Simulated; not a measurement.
The numbers below are computed, except where a source is named.
Ne I, configuration [He] 2s2 2p4 3p2 (not the ground configuration).

Code: a radial shooting solver on a logarithmic mesh with Libxc functionals. Model: non-relativistic Kohn-Sham, PBE, spin-polarised, spherical densities, point nucleus; open shells are filled with parallel spins first.

Energy parts (eV):
part                     energy
total                 -3459.084
kinetic                3452.487
electron-nucleus      -8129.575
Hartree                1531.803
exchange-correlation   -313.800

Orbitals (lengths in bohr, moments of r in powers of bohr; r(90%) holds 90 % of the orbital's charge):
orbital  occ.  eigenvalue (eV)     <r>  r(90%)
1s up       1        -864.7340  0.1583   0.283
1s down     1        -862.6538  0.1580   0.282
2s up       1         -64.3087  0.8278    1.31
2s down     1         -59.5477  0.8419    1.33
2p up       3         -41.2598  0.8079    1.36
2p down     1         -36.3093  0.8341    1.42
3s up       0          -6.0159   3.296    4.97
3p up       2          -2.9467   4.110    6.30

The highest occupied level is 3p up at -2.947 eV. The configuration is held as typed, so some empty levels lie below it. The spin density at the nucleus is -0.0935 e/bohr^3 (1s -0.8821, 2s 0.7886), a Fermi contact field of -4.9 T. The electron density at the nucleus is 627 e/bohr^3. The density falls to 0.001 e/bohr^3 at r = 5.08 bohr. Summed over all electrons, <r^2> = 44.58 bohr^2, which gives a Langevin (diamagnetic) susceptibility term of -35.3 x 10^-6 cm^3/mol. Spin moment in Bohr magnetons: 4.

Run time: the run behind this took 0.09 s on one thread (processor not recorded).
